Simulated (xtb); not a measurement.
The xtb input:
```
$ xtb mol.xyz --gfn 1 --chrg -1 --uhf 1 --json

# file mol.xyz
20

C     -0.69087412    -1.74553618    -0.18585767
C      0.68862544    -1.74702532    -0.18012278
C      1.52375294    -0.58781095    -0.54879789
C      1.52040289     0.58452485     0.56145313
C      0.69087412     1.74553618     0.18585767
C     -0.68862544     1.74702532     0.18012278
C     -1.52375294     0.58781095     0.54879789
C     -1.52040289    -0.58452485    -0.56145313
H     -1.20491430    -2.57513596     0.29530008
H      1.19685513    -2.57772862     0.30528478
H      1.17729101    -0.12804771    -1.47804495
H      2.56346734    -0.90412835    -0.69801976
H      2.55952115     0.89859820     0.71931718
H      1.16523511     0.12551900     1.48778336
H      1.20491430     2.57513596    -0.29530008
H     -1.19685513     2.57772862    -0.30528478
H     -1.17729101     0.12804771     1.47804495
H     -2.56346734     0.90412835     0.69801976
H     -1.16523511    -0.12551900    -1.48778336
H     -2.55952115    -0.89859820    -0.71931718
```

Task: What does this run give for the total energy, partial charges in atom order?

Result: 
```
Quantity                                                                                                                                                                                                                              Result
-----------------------------  -------------------------------------------------------------------------------------------------------------------------------------------------------------------------------------------------------------
total energy                                                                                                                                                                                                                     -23.4987 Eh
partial charges in atom order  C1 -0.15, C2 -0.15, C3 -0.03, C4 -0.03, C5 -0.15, C6 -0.15, C7 -0.03, C8 -0.03, H9 -0.03, H10 -0.03, H11 0.00, H12 -0.03, H13 -0.03, H14 0.00, H15 -0.03, H16 -0.03, H17 0.00, H18 -0.03, H19 0.00, H20 -0.03
```
